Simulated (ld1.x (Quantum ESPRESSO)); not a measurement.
LDA (PZ) TM dataset for dysprosium (Dy), fully relativistic all-electron reference.

Input for ld1.x (Quantum ESPRESSO) 7.5:

```
&input
   title='Dy', zed=66., rel=2, dft='PZ', iswitch=3,
   config='[Xe] 4f10 5d0 6s1.75 6p0', rel_dist='average',
   nld=7, rlderiv=3.35, eminld=-6.0, emaxld=5.0, deld=0.02
 /
 &inputp
   pseudotype=2, tm=.true., lloc=2,
   nlcc=.false.,
   file_pseudopw='Dy.UPF', file_wfcaegen='ae.wfc', file_wfcncgen='nc.wfc', file_beta='beta', file_chi='chi'
 /
4
5S  1  0   2.00   0.00  1.85  1.85  0.0
5P  2  1   6.00   0.00  1.40  1.40  0.0
4F  4  3  10.00   0.00  1.25  1.25  0.0
5D  3  2   0.00   0.00  3.10  3.10  0.0
 &test
   configts(1)='4f10 5s2 5p6 5d0 6s1.75 6p0'
 /
```

Command:

```bash
ld1.x < Dy.in > Dy.out
```

Output (shortened: banner, matrices, multipoles, cross overlaps and the repeated all-electron block are left out):

```
[... start of the log left out ...]
      Wfc   5P  rcut= 1.398  Using Troullier-Martins method

      Wfc   5P  rcut= 1.398  Using Troullier-Martins method

      Wfc   4F  rcut= 1.265  Using Troullier-Martins method

      Wfc   4F  rcut= 1.265  Using Troullier-Martins method

       Warning: n=2, l=0 expected 1 nodes, found 2
       Setting wfc to zero for this iteration
       (This warning will only be printed once per wavefunction)

     ------------------- End of pseudopotential generation -------------------

 classical turning point too close to mesh           4           3           3
 classical turning point too close to mesh           4           3          -4
     Computing logarithmic derivative in   3.33381

       Warning: n=1, l=0 expected 0 nodes, found 1
       Setting wfc to zero for this iteration
       (This warning will only be printed once per wavefunction)

       Warning: n=2, l=1 expected 0 nodes, found 1
       Setting wfc to zero for this iteration
       (This warning will only be printed once per wavefunction)

       Warning: n=4, l=3 expected 0 nodes, found 1
       Setting wfc to zero for this iteration
       (This warning will only be printed once per wavefunction)

 %%%%%%%%%%%%%%%%%%%%%%%%%%%%%%%%%%%%%%%%%%%%%%%%%%%%%%%%%%%%%%%%%%%%%%%%%%%%%%
     Error in routine run_pseudo (1):
     Errors in PS-KS equation
 %%%%%%%%%%%%%%%%%%%%%%%%%%%%%%%%%%%%%%%%%%%%%%%%%%%%%%%%%%%%%%%%%%%%%%%%%%%%%%

     stopping ...
```

The run stopped because the pseudo-atom solver did not find the valence states with the expected number of nodes, which is the usual sign of a ghost state.

The run took about 0.73 s on one core of a shared server CPU.
